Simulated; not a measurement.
The indium ion In+, configuration [Kr] 4d10 5s2. Calculated with a radial shooting solver on a logarithmic mesh with Libxc functionals: Dirac Kohn-Sham, PBE, spin-unpolarised, spherical densities, point nucleus.

X-ray form factor f0, the Fourier transform of the density (f0(0) = 48):

sin(theta)/lambda (1/angstrom),f0 (electrons)
0.05,47.273
0.1,45.319
0.15,42.642
0.2,39.705
0.25,36.792
0.3,34.041
0.4,29.234
0.5,25.443
0.6,22.578
0.8,18.737
1,16.035
1.25,13.088
1.5,10.517
2,7.121

The run behind this took 0.17 s of wall time on one thread (processor not recorded).
